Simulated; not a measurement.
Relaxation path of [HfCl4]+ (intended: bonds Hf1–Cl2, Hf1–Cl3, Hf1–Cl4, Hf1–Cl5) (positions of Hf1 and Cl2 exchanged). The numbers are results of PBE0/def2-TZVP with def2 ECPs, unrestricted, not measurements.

```xyz
5

Hf     1.7921    -0.5708    -1.2221
Cl     0.0001     0.0007     0.0002
Cl     0.6444     0.4765     2.0944
Cl    -0.9814     1.8004    -0.9081
Cl    -1.4552    -1.7068     0.0355
```
Charge +1, spin multiplicity 2.

Energy above the end point at the optimiser's evaluations (trial steps that it rejected included):

(evaluation, kcal/mol): (1, 295.10); (3, 269.22); (5, 247.25); (7, 181.56); (9, 92.66); (11, 54.91); (14, 29.02); (16, 12.68); (18, 2.97); (20, 0.98); (22, 0.00); (24, 0.00)

Distances along the way (Å):

| evaluation | Hf1–Cl5 | Hf1–Cl4 | Hf1–Cl3 |
|---|---|---|---|
| 1 | 3.66 | 3.66 | 3.66 |
| 5 | 3.29 | 3.23 | 3.85 |
| 10 | 2.25 | 2.28 | 3.92 |
| 14 | 2.28 | 2.27 | 3.34 |
| 19 | 2.29 | 2.28 | 2.42 |
| 24 | 2.27 | 2.27 | 2.40 |

Outcome: the intended bonds are there; minimum (C2v). Spin–orbit coupling is left out, which matters for heavy atoms. The multiplicity was held at 2; other spin states were not compared, and one may lie lower. <S²> = 0.76.
